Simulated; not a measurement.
Calculated with an electronic-structure code (gas phase, PBE0-D4/def2-TZVP geometries, no zero-point term in ΔE). CCSD(T)/CBS is the MP2 limit (def2-TZVPP, def2-QZVPP) plus CCSD(T) − MP2 in def2-TZVPP, frozen cores. This one scheme is used for every species. DFT in def2-TZVPP. B3LYP here is the variant with VWN-RPA as its local correlation; programs differ in this. Each species was taken in one conformer, which may not be the lowest.

Reaction (silylene formation by 1,1-elimination): `CBC[SiH2]F` → `CBC` + `F[SiH]`

| level | ΔE (eV) | difference from CCSD(T)/CBS |
| --- | --- | --- |
| r2SCAN-D4 | 2.52 | 0.18 |
| PBE | 2.19 | -0.15 |
| revPBE | 2.02 | -0.32 |
| B3LYP | 2.08 | -0.26 |
| r2SCAN0 | 2.53 | 0.19 |
| MP2/def2-SVP | 2.38 | 0.04 |
| CCSD/def2-SVP | 2.14 | -0.20 |
| CCSD/def2-TZVPP | 2.25 | -0.09 |
| MP2/def2-QZVPP | 2.51 | 0.17 |
| HF/CBS(def2) | 2.17 | -0.17 |
| CCSD(T)/CBS | 2.34 | 0 |

Largest T1 diagnostic among the species: 0.015.

In def2-TZVPP, CCSD(T) changes the Hartree–Fock value by +0.11 eV (the triples alone add +0.03 eV) and MP2 changes it by +0.31 eV. The D4 term adds +0.16 eV with B3LYP and +0.09 eV with PBE0; it sums over pairs of atoms, weighted by their polarisabilities, and B3LYP, whose exchange is more repulsive, gets the larger term.

CCSD(T)/CBS has its own doubt, a few kJ/mol and more with outer-core shells, so smaller differences from it don't rank the levels.

Wall times of runs on species here (3 to 13 atoms): CCSD(T)/def2-SVP single point (3 runs), 0.2 to 7.5 s each; r2SCAN-D4/def2-TZVPP single point (3 runs), 1 to 6.5 s each; PBE0-D4/def2-TZVP relaxation (3 runs), 3 to 80 s each; PBE0-D4/def2-TZVP vibrational analysis (3 runs), 3.7 s to 3.2 min each. They ran on 2 to 4 threads of Arm Neoverse V1 (where recorded). Some hosts were shared with other jobs. The program was a development build.
